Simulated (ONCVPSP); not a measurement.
**What the settings do to the ONCV potential of Er (Z = 68)**

Base potential:

ONCVPSP 4.0.1 input, shortened (lines: element, Z, core and valence counts, functional; n l f; lmax; l rc ep ncon nbas qcut; lloc lpopt rc5 dvloc0; l nproj debl; icmod fcfact rcfact), PBEsol, fully relativistic:

```
  Er 68.00   11    2  -116133      upf
    1    0    2.00
    2    0    2.00
    2    1    6.00
    3    0    2.00
    3    1    6.00
    3    2   10.00
    4    0    2.00
    4    1    6.00
    4    2   10.00
    5    0    2.00
    5    1    6.00
    4    3   12.00
    6    0    2.00
    3
    0    3.05    0.00    5    9    1.70
    1    3.10    0.34    4    7    2.80
    2    2.35    0.31    4    9    4.60
    3    0.90    0.00    4    8   20.80
    4    5    0.75    0.00
    0    2    2.70
    1    1    1.70
    2    2    3.70
    3    1    0.40
    0    0.00    0.00
```

Open shells are filled in proportion to 2j + 1.

In the d channel the program set the typed energies aside and used 0.050, 3.750 Ha (j = l + 1/2; the other j can differ).

Cutoffs, loose and tight: the cutoffs (Ha) at which the residual kinetic energy of the hardest occupied pseudo-wave falls to 1 and 0.1 mHa per electron. They do not see the model core or the augmentation charge, which bear on the density cutoff. Test errors are all-electron minus pseudo excitation energies from the reference, over the configurations 4f12 6s1; 4f12 6s0; 4f11 6s0; 4f12 6s0 6p1. A dash means not determined; rows that change the core or the reference have their own tests.

A true bound ghost makes a file unfit for plane-wave use even where its test errors are small: the radial tests pick states by their node count and pass the ghost by.

```tsv
change	outcome	cutoff, loose	cutoff, tight	bound ghosts	GHOST(+) flags above zero	largest test error (meV)
base	generated, projector energies reset by the program	170 Ha	280 Ha	s, p3/2, p1/2	d5/2, d3/2	tests left out (the all-electron energies of this program are off by 10 to 40 meV for near-neutral 4f atoms)
s: qcut 1.2; p: qcut 2; d: qcut 3.3; f: qcut 14.7	generated, projector energies reset by the program	306 Ha	456 Ha	s, p3/2, p1/2	d5/2, d3/2	tests left out (the all-electron energies of this program are off by 10 to 40 meV for near-neutral 4f atoms)
s: qcut 1.3; p: qcut 2.2; d: qcut 3.6; f: qcut 16.3	generated, projector energies reset by the program	134 Ha	396 Ha	s, p3/2, d5/2, p1/2	d3/2	tests left out (the all-electron energies of this program are off by 10 to 40 meV for near-neutral 4f atoms)
p: qcut 2.7; d: qcut 4.5; f: qcut 20.2	generated, projector energies reset by the program	167 Ha	281 Ha	s, p3/2, p1/2	d5/2, d3/2	tests left out (the all-electron energies of this program are off by 10 to 40 meV for near-neutral 4f atoms)
s: qcut 1.9; p: qcut 3.1; d: qcut 5.1; f: qcut 22.9	generated, projector energies reset by the program	192 Ha	279 Ha	s, p3/2, p1/2	d5/2, d3/2	tests left out (the all-electron energies of this program are off by 10 to 40 meV for near-neutral 4f atoms)
s: qcut 2.2; p: qcut 3.6; d: qcut 5.9; f: qcut 26.6	generated, projector energies reset by the program	285 Ha	315 Ha	s, p3/2, p1/2	d5/2, d3/2	tests left out (the all-electron energies of this program are off by 10 to 40 meV for near-neutral 4f atoms)
s: qcut 2.5; p: qcut 4.1; d: qcut 6.7; f: qcut 30.2	failed: ERROR pspot: first pseudo wave function has node, program will stop	–	–	–	–	–
```

Time and hardware: 7 timed runs behind this (1 unconverged or failed) lasted 0.45 to 5.7 s of wall time each (median 5.4 s), on one thread (processor not recorded).
